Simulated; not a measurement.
Born–Oppenheimer molecular dynamics of ClFH8N2Si (13 atoms, charge 0, multiplicity 1). It starts from a rough guess of a transition structure, not a stationary point.

The calculation used UKS PBE0/STO-3G.

```json
{
  "ensemble": "NVE (velocity Verlet)",
  "time step": "0.5 fs",
  "steps asked": "150",
  "starting velocities drawn for": "300 K",
  "seed": "666452"
}
```

Frames 0.5 fs apart, positions in Å, forces in eV/Å.

Velocities at 0.0 fs (Å/ps):

```
Si 0.49 -0.70 2.86
F -0.28 -0.54 -0.19
H -18.47 7.95 12.58
H 1.29 7.51 -13.85
Cl 0.19 -0.45 -2.60
H 14.23 -15.97 7.67
N -8.05 -4.44 1.01
H -14.72 9.67 41.51
N 6.04 4.55 -3.43
H 22.63 14.14 -21.15
H 8.16 4.68 -1.94
H -8.12 0.33 1.14
H 7.64 15.67 23.02
```

```xyz
13
Properties=species:S:1:pos:R:3:forces:R:3 time_fs=0.0 energy_less_start_eV=0.000 T=300
Si -0.530 0.717 1.398 1.63 -4.35 -4.83
F -1.241 -0.955 0.557 1.21 1.21 -0.52
H -1.593 1.314 0.615 -0.30 0.33 0.49
H -0.334 -0.163 2.531 -0.35 0.29 0.40
Cl 0.249 2.473 2.206 0.64 1.22 0.59
H 0.621 -0.260 -0.989 -0.91 -0.69 -0.26
N 1.093 0.419 0.069 -5.51 -1.00 0.33
H -0.896 -1.166 -0.581 0.65 0.82 -0.03
N -0.187 -1.052 -1.704 0.49 2.16 5.65
H 1.499 1.312 -0.169 1.03 1.72 -0.25
H 1.793 -0.143 0.533 1.56 -0.79 0.96
H 0.215 -1.915 -2.029 0.67 -1.53 -0.93
H -0.689 -0.582 -2.439 -0.80 0.61 -1.59
13
Properties=species:S:1:pos:R:3:forces:R:3 time_fs=0.5 energy_less_start_eV=-0.038 T=326
Si -0.529 0.716 1.399 1.56 -3.99 -5.03
F -1.241 -0.955 0.557 1.11 1.18 -0.38
H -1.602 1.318 0.622 -0.18 0.21 0.55
H -0.334 -0.159 2.524 -0.33 0.14 0.56
Cl 0.249 2.473 2.205 0.64 1.23 0.60
H 0.627 -0.269 -0.985 -1.04 -0.71 -0.42
N 1.089 0.416 0.070 -4.74 -0.17 0.27
H -0.903 -1.160 -0.560 0.75 0.77 -0.28
N -0.184 -1.050 -1.705 0.64 1.94 6.03
H 1.512 1.321 -0.179 0.52 0.79 0.00
H 1.799 -0.141 0.533 1.36 -0.67 0.89
H 0.211 -1.917 -2.030 0.61 -1.45 -0.96
H -0.686 -0.573 -2.429 -0.90 0.72 -1.83
13
Properties=species:S:1:pos:R:3:forces:R:3 time_fs=1.0 energy_less_start_eV=-0.090 T=362
Si -0.529 0.716 1.400 1.48 -3.63 -5.18
F -1.241 -0.955 0.557 1.02 1.17 -0.21
H -1.612 1.323 0.630 -0.06 0.10 0.61
H -0.334 -0.154 2.519 -0.31 0.00 0.71
Cl 0.249 2.473 2.204 0.64 1.23 0.61
H 0.630 -0.279 -0.983 -1.14 -0.70 -0.57
N 1.083 0.414 0.070 -3.77 0.52 0.30
H -0.907 -1.152 -0.540 0.83 0.70 -0.53
N -0.181 -1.047 -1.705 0.74 1.64 6.01
H 1.526 1.332 -0.190 -0.01 -0.14 0.28
H 1.808 -0.141 0.535 0.98 -0.42 0.70
H 0.210 -1.922 -2.033 0.45 -1.14 -0.89
H -0.686 -0.563 -2.424 -0.84 0.69 -1.82
13
Properties=species:S:1:pos:R:3:forces:R:3 time_fs=1.5 energy_less_start_eV=-0.139 T=396
Si -0.528 0.714 1.401 1.42 -3.28 -5.28
F -1.241 -0.955 0.557 0.92 1.17 -0.02
H -1.623 1.328 0.640 0.05 -0.02 0.65
H -0.336 -0.150 2.516 -0.30 -0.13 0.83
Cl 0.249 2.473 2.203 0.64 1.22 0.62
H 0.631 -0.291 -0.981 -1.20 -0.67 -0.72
N 1.077 0.412 0.071 -2.72 0.98 0.41
H -0.910 -1.143 -0.521 0.87 0.59 -0.78
N -0.178 -1.044 -1.704 0.73 1.30 5.64
H 1.539 1.343 -0.200 -0.50 -0.93 0.52
H 1.820 -0.143 0.539 0.47 -0.09 0.44
H 0.209 -1.929 -2.038 0.22 -0.65 -0.74
H -0.687 -0.551 -2.423 -0.61 0.50 -1.56
13
Properties=species:S:1:pos:R:3:forces:R:3 time_fs=2.0 energy_less_start_eV=-0.176 T=422
Si -0.528 0.713 1.401 1.37 -2.97 -5.31
F -1.240 -0.955 0.557 0.84 1.18 0.18
H -1.633 1.333 0.651 0.14 -0.12 0.68
H -0.338 -0.146 2.514 -0.29 -0.23 0.91
Cl 0.250 2.473 2.201 0.64 1.21 0.62
H 0.629 -0.305 -0.982 -1.20 -0.62 -0.85
N 1.071 0.410 0.072 -1.72 1.24 0.58
H -0.911 -1.132 -0.504 0.89 0.47 -1.02
N -0.174 -1.040 -1.703 0.60 0.97 4.99
H 1.552 1.351 -0.209 -0.91 -1.52 0.72
H 1.833 -0.144 0.544 -0.08 0.25 0.17
H 0.209 -1.939 -2.045 -0.02 -0.07 -0.54
H -0.690 -0.538 -2.426 -0.26 0.21 -1.12
13
Properties=species:S:1:pos:R:3:forces:R:3 time_fs=2.5 energy_less_start_eV=-0.199 T=439
Si -0.527 0.711 1.400 1.33 -2.70 -5.27
F -1.240 -0.954 0.557 0.76 1.20 0.37
H -1.642 1.338 0.664 0.22 -0.22 0.69
H -0.340 -0.142 2.515 -0.28 -0.30 0.94
Cl 0.250 2.473 2.200 0.63 1.20 0.62
H 0.624 -0.320 -0.985 -1.14 -0.53 -0.95
N 1.064 0.408 0.072 -0.83 1.32 0.75
H -0.910 -1.120 -0.490 0.87 0.33 -1.23
N -0.171 -1.037 -1.700 0.37 0.67 4.18
H 1.562 1.356 -0.217 -1.24 -1.90 0.87
H 1.845 -0.145 0.549 -0.61 0.54 -0.08
H 0.208 -1.948 -2.053 -0.24 0.50 -0.31
H -0.693 -0.524 -2.432 0.14 -0.13 -0.58
13
Properties=species:S:1:pos:R:3:forces:R:3 time_fs=3.0 energy_less_start_eV=-0.218 T=453
Si -0.526 0.709 1.399 1.31 -2.49 -5.15
F -1.239 -0.954 0.556 0.70 1.23 0.52
H -1.651 1.342 0.678 0.28 -0.29 0.67
H -0.344 -0.139 2.518 -0.28 -0.32 0.93
Cl 0.250 2.473 2.199 0.63 1.19 0.62
H 0.617 -0.337 -0.989 -1.01 -0.40 -0.99
N 1.057 0.406 0.073 -0.12 1.27 0.91
H -0.906 -1.108 -0.478 0.83 0.19 -1.37
N -0.167 -1.033 -1.697 0.07 0.39 3.30
H 1.570 1.356 -0.222 -1.47 -2.09 0.95
H 1.856 -0.144 0.555 -1.07 0.77 -0.28
H 0.208 -1.957 -2.061 -0.41 1.01 -0.07
H -0.696 -0.511 -2.438 0.54 -0.46 -0.04
13
Properties=species:S:1:pos:R:3:forces:R:3 time_fs=3.5 energy_less_start_eV=-0.246 T=473
Si -0.525 0.707 1.397 1.32 -2.34 -4.96
F -1.239 -0.953 0.556 0.67 1.25 0.60
H -1.660 1.346 0.695 0.32 -0.36 0.64
H -0.348 -0.137 2.523 -0.29 -0.30 0.85
Cl 0.251 2.474 2.198 0.63 1.17 0.62
H 0.606 -0.354 -0.997 -0.81 -0.22 -0.98
N 1.050 0.405 0.075 0.39 1.12 1.06
H -0.901 -1.095 -0.470 0.75 0.06 -1.44
N -0.164 -1.030 -1.693 -0.30 0.12 2.42
H 1.574 1.352 -0.225 -1.61 -2.09 0.98
H 1.864 -0.142 0.559 -1.44 0.91 -0.41
H 0.206 -1.963 -2.070 -0.52 1.40 0.16
H -0.698 -0.499 -2.446 0.88 -0.73 0.46
13
Properties=species:S:1:pos:R:3:forces:R:3 time_fs=4.0 energy_less_start_eV=-0.295 T=508
Si -0.524 0.705 1.395 1.34 -2.26 -4.70
F -1.238 -0.952 0.556 0.67 1.26 0.60
H -1.668 1.349 0.712 0.33 -0.40 0.59
H -0.352 -0.136 2.531 -0.30 -0.25 0.73
Cl 0.251 2.474 2.197 0.63 1.15 0.61
H 0.594 -0.372 -1.006 -0.52 0.01 -0.89
N 1.044 0.404 0.076 0.69 0.89 1.18
H -0.893 -1.081 -0.465 0.63 -0.06 -1.41
N -0.160 -1.026 -1.688 -0.71 -0.14 1.58
H 1.574 1.342 -0.225 -1.65 -1.91 0.95
H 1.869 -0.138 0.563 -1.69 0.96 -0.48
H 0.203 -1.965 -2.079 -0.57 1.67 0.36
H -0.698 -0.488 -2.451 1.14 -0.91 0.88
13
Properties=species:S:1:pos:R:3:forces:R:3 time_fs=4.5 energy_less_start_eV=-0.370 T=560
Si -0.522 0.702 1.393 1.38 -2.23 -4.39
F -1.237 -0.951 0.556 0.70 1.28 0.52
H -1.675 1.350 0.731 0.32 -0.43 0.53
H -0.358 -0.135 2.540 -0.31 -0.16 0.57
Cl 0.252 2.474 2.196 0.63 1.13 0.60
H 0.581 -0.390 -1.018 -0.14 0.29 -0.71
N 1.037 0.403 0.077 0.77 0.57 1.28
H -0.884 -1.068 -0.464 0.47 -0.18 -1.29
N -0.157 -1.022 -1.684 -1.16 -0.42 0.79
H 1.570 1.328 -0.223 -1.59 -1.56 0.86
H 1.870 -0.131 0.565 -1.81 0.92 -0.48
H 0.199 -1.964 -2.087 -0.55 1.79 0.53
H -0.695 -0.480 -2.455 1.31 -1.01 1.19
13
Properties=species:S:1:pos:R:3:forces:R:3 time_fs=5.0 energy_less_start_eV=-0.462 T=624
Si -0.521 0.699 1.391 1.42 -2.25 -4.04
F -1.236 -0.950 0.557 0.76 1.29 0.37
H -1.681 1.351 0.752 0.29 -0.43 0.45
H -0.364 -0.135 2.550 -0.31 -0.06 0.38
Cl 0.252 2.475 2.196 0.63 1.11 0.59
H 0.568 -0.408 -1.031 0.33 0.64 -0.44
N 1.030 0.402 0.079 0.62 0.18 1.37
H -0.875 -1.056 -0.465 0.29 -0.28 -1.07
N -0.153 -1.019 -1.679 -1.66 -0.70 0.08
H 1.562 1.310 -0.220 -1.43 -1.03 0.70
H 1.867 -0.122 0.567 -1.82 0.79 -0.41
H 0.193 -1.958 -2.093 -0.48 1.75 0.65
H -0.689 -0.474 -2.456 1.37 -1.00 1.37
13
Properties=species:S:1:pos:R:3:forces:R:3 time_fs=5.5 energy_less_start_eV=-0.556 T=689
Si -0.520 0.696 1.388 1.46 -2.31 -3.66
F -1.235 -0.949 0.557 0.85 1.30 0.16
H -1.687 1.351 0.773 0.25 -0.43 0.37
H -0.371 -0.135 2.561 -0.32 0.06 0.17
Cl 0.253 2.476 2.195 0.63 1.08 0.57
H 0.555 -0.423 -1.046 0.88 1.03 -0.08
N 1.024 0.401 0.081 0.24 -0.30 1.46
H -0.864 -1.043 -0.470 0.08 -0.37 -0.80
N -0.150 -1.015 -1.674 -2.17 -0.98 -0.53
H 1.551 1.289 -0.214 -1.16 -0.32 0.48
H 1.859 -0.111 0.567 -1.69 0.58 -0.27
H 0.186 -1.948 -2.098 -0.36 1.57 0.71
H -0.679 -0.471 -2.454 1.32 -0.91 1.43
```

Of the whole run (75 fs, mean temperature of the second half 687 K): The conserved energy stayed within 0.47 meV per atom of its start (net change -0.39 meV per atom), so the integration is sound. The system heated up, since it started high on the potential surface and ran downhill. A run of 0.075 ps of so small a system gives no equilibrium averages. The orbitals stay closed-shell, which can raise the energy where a bond breaks towards radicals; this wasn't checked here. Limits of this set-up: minimal basis.

Run time: 11 min on 1 thread of Arm Neoverse V1 (shared host), peak memory 0.16 GiB.
